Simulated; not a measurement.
CH$_{5}$B$_{2}$F, SMILES `BB(C)F`. Total charge 0; spin multiplicity 1.

```tsv
atom	x (Å)	y (Å)	z (Å)
B1	-1.1444	-0.6597	0.9408
B2	-0.2518	0.5088	0.1275
C3	0.9826	0.1852	-0.7805
F4	-0.5820	1.8021	0.2517
H5	-2.0901	-1.1975	0.4368
H6	-0.8369	-1.0515	2.0313
H7	1.1539	-0.8772	-0.9619
H8	1.8816	0.5930	-0.3015
H9	0.8871	0.6967	-1.7442
```

Question: What are the harmonic wavenumbers in cm⁻¹ at PBE0-D4/def2-TZVP (finite differences of forces, unscaled)? (Estimate.)

Answer: Computed: 39, 183, 277, 330, 365, 587, 668, 844, 893, 932, 1093, 1187, 1292, 1327, 1442, 1452, 2574, 2642, 3032, 3100, 3135.

Question: Is this a minimum?

Answer: Yes, all 21 modes are real.

Question: Give the ideal-gas thermochemistry at 298.15 K and 1 bar (rigid rotor, harmonic oscillator; point group C1, symmetry number 1).

Answer: Zero-point energy 163.9 kJ/mol; H(298) − E = 182.1 kJ/mol; entropy 316.4 J/(mol·K), of which translation 159.4, rotation 102.7, vibration 54.3; G(298) − E = 87.7 kJ/mol. Modes under 100 cm⁻¹ are hindered rotations or soft bends, so the harmonic entropy is rough.

Question: And at 400, 500, 600, 800 and 1000 K?

Answer: 
```json
{"T (K)": "400", "H − E (kJ/mol)": "192.0", "S (J/mol/K)": "344.8", "G − E (kJ/mol)": "54.0"}
{"T (K)": "500", "H − E (kJ/mol)": "203.2", "S (J/mol/K)": "369.8", "G − E (kJ/mol)": "18.3"}
{"T (K)": "600", "H − E (kJ/mol)": "215.7", "S (J/mol/K)": "392.5", "G − E (kJ/mol)": "-19.8"}
{"T (K)": "800", "H − E (kJ/mol)": "243.6", "S (J/mol/K)": "432.5", "G − E (kJ/mol)": "-102.4"}
{"T (K)": "1000", "H − E (kJ/mol)": "274.5", "S (J/mol/K)": "467.0", "G − E (kJ/mol)": "-192.5"}
```

Question: Rotational constants (cm⁻¹)?

Answer: 0.2962, 0.247, 0.143.

Wall-clock times of runs on this molecule (9 atoms): PBE0-D4/def2-TZVP relaxation, 20 s; PBE0-D4/def2-TZVP vibrational analysis, 75 s. They ran on 2 threads of AMD EPYC 7B13. The hosts were shared, and the program was a development build.
